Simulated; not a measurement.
Results of a calculation; reference values are marked as such.
All-electron atom: B4+ in 2s1 (not the ground configuration). Code: a radial shooting solver on a logarithmic mesh with Libxc functionals. Model: non-relativistic Kohn-Sham, PBE, spin-polarised, spherical densities, point nucleus; open shells are filled with parallel spins first.

Unscreened Slater integrals over Kohn-Sham orbitals (hartree). They are taken over the spin-up orbitals. Empty in this configuration: 1s.

integral     value
F0(2s,2s)  0.76110
F0(2s,1s)   1.0602
G0(2s,1s)  0.10962
F0(1s,1s)   3.2077

Cost: the run behind this took 0.05 s (wall time) on one thread (processor not recorded).
